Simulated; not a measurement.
Results of a calculation; reference values are marked as such.
Ionisation of Sg2+, [Rn] 5f14 6d3 7s1, to Sg3+, [Rn] 5f14 6d3, under several functionals. Scalar-relativistic Kohn-Sham, spin-polarised, spherical densities, finite nucleus; open shells are filled with parallel spins first (spin-orbit coupling, left out, can overturn this in heavy ions); a radial shooting solver on a logarithmic mesh with Libxc functionals.

functional                                      E(Sg2+) (hartree)  Exc (hartree)  IE (eV)  -e(HOMO) (eV)  <r> HOMO (bohr)  IE error (eV)
PBE                                                   -40453.5516      -613.7326   26.627         21.147            2.053         +0.827
LDA (Slater exchange, Perdew-Wang correlation)        -40434.4149      -594.8431   26.902         21.333            2.052         +1.102
revPBE                                                -40454.3316      -614.5370   26.543         21.103            2.052         +0.743
PBEsol                                                -40444.4532      -604.7537   26.693         21.208            2.051         +0.893
BLYP                                                  -40455.0479      -615.1628   26.466         20.838            2.058         +0.666
BP86                                                  -40457.0253      -617.1605   26.758         21.243            2.053         +0.958
r2SCAN                                                -40458.6254      -613.6146   26.698         21.428            2.044         +0.898
exchange-only PBE                                     -40446.7624      -606.8632   26.111         20.338            2.082         +0.311
exchange-only B88                                     -40449.2413      -609.3193   26.142         20.370            2.080         +0.342
SOGGA                                                 -40443.6069      -603.9023   26.590         21.124            2.051         +0.790

NIST Atomic Spectra Database: 25.8 eV (semi-empirical). Closest: exchange-only PBE. The Delta-SCF values span 0.79 eV, the total energies 24.21 hartree. The highest occupied level is 6d. Open shells are spherical and high-spin; term and fine-structure splittings are not resolved. Spin-orbit splitting is averaged out at the scalar-relativistic level.

Timing: 20 timed runs behind this needed 0.33 to 0.43 s of wall time each (median 0.35 s), on one thread (processor not recorded).
